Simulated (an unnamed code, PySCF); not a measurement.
B(H)3(CO) cation (CH₃BO), SMILES B.[C-]#[O+] (of its parts, which are bonded in the computed structure), charge +1, multiplicity 2. Atoms are numbered in the order given.

```xyz
6

B     -1.2721     0.1713     0.0000
H     -1.7068     0.3375    -1.1194
H     -2.0867    -0.8116     0.0000
H     -1.7068     0.3375     1.1194
O      1.4011    -0.0535     0.0000
C      0.2923     0.0084     0.0000
```
Charge +1, spin multiplicity 2.

The structure is a stationary point at ωB97X-D3(BJ)/def2-TZVP. The multiplicity is an assumed one; other spin states were not compared. The isomer is the one that the SMILES or the coordinates give; other isomers of the formula were not compared.

Two levels are set side by side: PBE-D3(BJ)/def2-TZVP (unnamed code) and ωB97X-D3(BJ)/def2-TZVP (PySCF). Each level has its own optimised geometry; the coordinates shown are those of the second. Differences are taken from unrounded values.

```tsv
quantity	ωB97X-D3(BJ)
mean bond length (Å)	1.277
bond B1–C6 (Å)	1.573
bond O5–C6 (Å)	1.111
bond B1–H2 (Å)	1.212
bond B1–H3 (Å)	1.277
bond B1–H4 (Å)	1.212
```

Task: What does PBE-D3(BJ) give, and how far is it from ωB97X-D3(BJ)? (The exact figures need the calculation; the answer reports its results.)

Result: 
```
quantity              PBE-D3(BJ)  PBE-D3(BJ) minus ωB97X-D3(BJ)
--------------------  ----------  -----------------------------
mean bond length (Å)       1.275                         -0.002
bond B1–C6 (Å)             1.533                         -0.040
bond O5–C6 (Å)             1.127                          0.016
bond B1–H2 (Å)             1.226                          0.014
bond B1–H3 (Å)             1.264                         -0.013
bond B1–H4 (Å)             1.226                          0.014
```
